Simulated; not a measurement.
Gas-phase electronic energies from the program, PBE0-D4/def2-TZVP geometries. CCSD(T)/CBS is the MP2 limit (def2-TZVPP, def2-QZVPP) plus CCSD(T) − MP2 in def2-TZVPP, frozen cores. This one scheme is used for every species. Functionals use def2-TZVPP. B3LYP here is the variant with VWN-RPA as its local correlation; programs differ in this. One conformer a species, not always the lowest.

Reaction (hydrogenolysis of a C–Si bond): `CC(=N)C[SiH3]` + H₂ → `CC(C)=N` + SiH₄

`CC(=N)C[SiH3]`:

Cartesian coordinates in Å:
```
C -0.378 -1.392 -0.991
C -0.030 0.067 -0.910
N -0.488 0.972 -1.671
C 0.922 0.453 0.180
Si 0.022 0.833 1.794
H -1.152 -1.577 -1.737
H -0.723 -1.764 -0.023
H 0.510 -1.974 -1.255
H -1.139 0.578 -2.349
H 1.459 1.359 -0.112
H 1.649 -0.341 0.374
H -0.858 2.016 1.627
H -0.809 -0.332 2.207
H 1.016 1.102 2.867
```

H₂:

Z-matrix (Å, degrees):
```
H
H 1 0.746
```

`CC(C)=N`:

Z-matrix (Å, degrees):
```
C
C 1 1.502
H 1 1.091 2 111.6
H 1 1.094 2 110.5 3 121.2
H 1 1.094 2 110.4 3 -121.1
C 2 1.497 1 115.9 3 -179.5
N 2 1.268 1 125.1 3 0.5
H 6 1.094 2 110.6 1 -58.5
H 6 1.088 2 110.2 1 -179.6
H 6 1.094 2 110.5 1 59.5
H 7 1.021 2 110.6 1 -0.0
```

SiH₄:

```xyz
5

Si    0.000    0.000    0.000
H    -0.203    1.353   -0.575
H    -0.064    0.077    1.481
H     1.329   -0.519   -0.412
H    -1.062   -0.912   -0.494
```

| level | ΔE (kcal/mol) | difference from CCSD(T)/CBS |
| --- | --- | --- |
| PBE-D4 | -5.1 | 0.6 |
| r2SCAN-D4 | -5.4 | 0.3 |
| PBE0-D4 | -5.9 | -0.2 |
| B3LYP-D4 | -6.3 | -0.6 |
| ωB97X-V | -6.6 | -0.9 |
| B2PLYP | -7.8 | -2.1 |
| PBE | -7.0 | -1.3 |
| PBE0 | -7.6 | -1.9 |
| MP2/def2-TZVPP | -4.7 | 1.0 |
| SCS-MP2/def2-TZVPP | -6.6 | -0.9 |
| CCSD/def2-TZVPP | -7.8 | -2.1 |
| CCSD(T)/def2-TZVPP | -6.5 | -0.8 |
| SCS-MP2/def2-QZVPP | -6.1 | -0.4 |
| HF/CBS(def2) | -12.8 | -7.1 |
| MP2/CBS(def2) | -3.9 | 1.8 |
| CCSD/CBS(def2) | -7.0 | -1.3 |
| CCSD(T)/CBS | -5.7 | 0 |

Largest T1 diagnostic among the species: 0.012.

The D4 term adds +3.2 kcal/mol with B3LYP and +1.8 kcal/mol with PBE0; it sums over pairs of atoms, weighted by their polarisabilities, and B3LYP, whose exchange is more repulsive, gets the larger term. In def2-TZVPP, CCSD(T) changes the Hartree–Fock value by +6.4 kcal/mol (the triples alone add +1.3 kcal/mol) and MP2 changes it by +8.2 kcal/mol.

CCSD(T)/CBS has its own doubt, a few kJ/mol and more with outer-core shells, so smaller differences from it don't rank the levels.

Wall-clock times of runs on species here (2 to 14 atoms): PBE-D4/def2-TZVPP single point (4 runs), 0.1 to 7 s each on 2 to 4 threads; r2SCAN-D4/def2-TZVPP single point (4 runs), 0.2 to 10 s each on 2 to 4 threads; CCSD(T)/def2-QZVPP single point (2 runs), 0.15 to 12 s each on 2 threads; wB97X-V/def2-TZVPP single point (4 runs), 0.15 to 17 s each on 2 to 4 threads; PBE0-D4/def2-TZVP relaxation (4 runs), 0.15 to 47 s each on 2 to 4 threads; CCSD(T)/def2-TZVPP single point (4 runs), 0.1 s to 5.3 min each on 2 to 4 threads. They ran on Arm Neoverse V1 or Intel Xeon at 2.5 GHz (where recorded). Some hosts were shared, and the program was a development build.
